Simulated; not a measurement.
Isoelectronic series with 8 electrons, each ion in its NIST ground configuration. Method: Dirac Kohn-Sham, PBE, spin-unpolarised, spherical densities, finite nucleus; open shells fill j = l - 1/2 first; Fermi nuclear charge, rms radius of each element as measured or else 0.836 A^(1/3) + 0.57 fm; computed with a radial shooting solver on a logarithmic mesh with Libxc functionals. Total energies (hartree) and mean radii <r> (bohr):

ion    configuration  E (hartree)    2p3/2    2p1/2    2s1/2    1s1/2
O       [He] 2s2 2p4    -75.00272    1.267    1.264    1.139   0.1995
S8+     [He] 2s2 2p4   -366.29927   0.4056   0.4037   0.4514  0.09669
Cr16+   [He] 2s2 2p4   -885.86549   0.2449   0.2424   0.2795  0.06340
Ge24+   [He] 2s2 2p4  -1639.06664   0.1754   0.1722   0.2013  0.04690
Zr32+   [He] 2s2 2p4  -2634.13815   0.1365   0.1325   0.1563  0.03699
Cd40+   [He] 2s2 2p4  -3882.55276   0.1115   0.1068   0.1268  0.03034
Ba48+   [He] 2s2 2p4   -5399.7633  0.09412  0.08858   0.1059  0.02553
Gd56+   [He] 2s2 2p4   -7206.2531  0.08128  0.07491  0.09013  0.02187
Hf64+   [He] 2s2 2p4   -9329.2888  0.07139  0.06415  0.07773  0.01896
Hg72+   [He] 2s2 2p4  -11805.4211  0.06353  0.05537  0.06762  0.01657
Ra80+   [He] 2s2 2p4  -14684.0383  0.05712  0.04796  0.05914  0.01454
Cm88+   [He] 2s2 2p4  -18035.2887  0.05178  0.04154  0.05183  0.01279
Rf96+   [He] 2s2 2p4  -21958.8187  0.04725  0.03582  0.04539  0.01123

Timing: 13 timed runs behind this took 0.05 s of wall time each, on one thread (processor not recorded).
